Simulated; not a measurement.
C4H10B (SMILES CC[B]CC), doublet, at a GFN2-xTB geometry; MP2/STO-3G.

A correct input:

The input:
Input:
```yaml
crystal:
  periodic: [false, false, false]
  atoms:
    - {symbol: C, position_ang: [2.55212028, -0.07843849, -0.01544216]}
    - {symbol: C, position_ang: [1.05655245, -0.00288077, -0.34797966]}
    - {symbol: B, position_ang: [0.04156866, -0.02548473, 0.83927387]}
    - {symbol: C, position_ang: [-1.51732436, 0.02806243, 0.73690154]}
    - {symbol: C, position_ang: [-2.10609985, 0.06146758, -0.68549591]}
    - {symbol: H, position_ang: [2.84591760, 0.75773816, 0.61521392]}
    - {symbol: H, position_ang: [2.77845154, -0.99977036, 0.51670143]}
    - {symbol: H, position_ang: [3.15644481, -0.05098582, -0.92124247]}
    - {symbol: H, position_ang: [0.88251678, 0.91104010, -0.92989826]}
    - {symbol: H, position_ang: [0.81602139, -0.83073037, -1.02679224]}
    - {symbol: H, position_ang: [-1.88561090, 0.90774568, 1.27658887]}
    - {symbol: H, position_ang: [-1.95683364, -0.82525043, 1.26495210]}
    - {symbol: H, position_ang: [-1.81592791, -0.82862133, -1.23934096]}
    - {symbol: H, position_ang: [-1.74642232, 0.93309464, -1.22769903]}
    - {symbol: H, position_ang: [-3.19389164, 0.10389871, -0.65275541]}
basis:
  gaussian:
    orbitals: STO-3G
magnetization: {spin_polarized: true, initial_magnetization: 1}
correlation: {method: mp2}
```

It converges to -179.98543 Eh.

Edit:
```diff
 magnetization: {spin_polarized: true, initial_magnetization: 1}
-correlation: {method: mp2}
+correlation: {method: ccsdt_}
```

Task: What does the program do after this edit?

Result: The method is typed in another program's spelling. The program stops before any SCF cycle: `Error: YAML parse error: error: line 23 column 23: unknown variant 'ccsdt_', expected one of mp2, rpa, ccsd, ccsd_t, bccd, bccd_t, ccsdt, ccsdt_q, ccsdt_q_b, ccsdtq, fci, sc_nevpt2, fic_nevpt4_sd, fic_mrcisd_q, fic_mrcisd_q_relaxed`.

Edit:
```diff
   gaussian:
-    orbitals: STO-3G
+    orbital: STO-3G
 magnetization: {spin_polarized: true, initial_magnetization: 1}
```

Task: Predict the outcome of the edited job.

Result: A key is misspelt. The program stops before any SCF cycle: `Error: YAML parse error: error: line 21 column 5: unknown field 'orbital', expected one of orbitals, fitting, final_grid, nuclear_model, ghost_atoms, point_charges, symmetry_tolerance_ang, pivot_positions_ang, initial_orbitals, maximum_overlap, occupation`.

Edit:
```diff
 crystal:
-  periodic: [false, false, false]
   atoms:
```

Task: What does the program do after this edit?

Result: periodic was left out. The program stops before any SCF cycle: `Error: YAML parse error: error: line 2 column 3: crystal: missing field 'lattice' (a structure is typed as 'lattice' and 'atoms', a molecule's as 'atoms' in Å alone, or read from a run's directory, 'checkpoint')`.

Edit:
```diff
 crystal:
-  periodic: [false, false, false]
+  periodic: [true, true, true]
   atoms:
```

Task: Predict the outcome of the edited job.

Result: periodic was left true beside a Gaussian basis. The program stops before any SCF cycle: `Error: YAML parse error: error: line 2 column 3: crystal: missing field 'lattice' (a structure is typed as 'lattice' and 'atoms', a molecule's as 'atoms' in Å alone, or read from a run's directory, 'checkpoint')`.
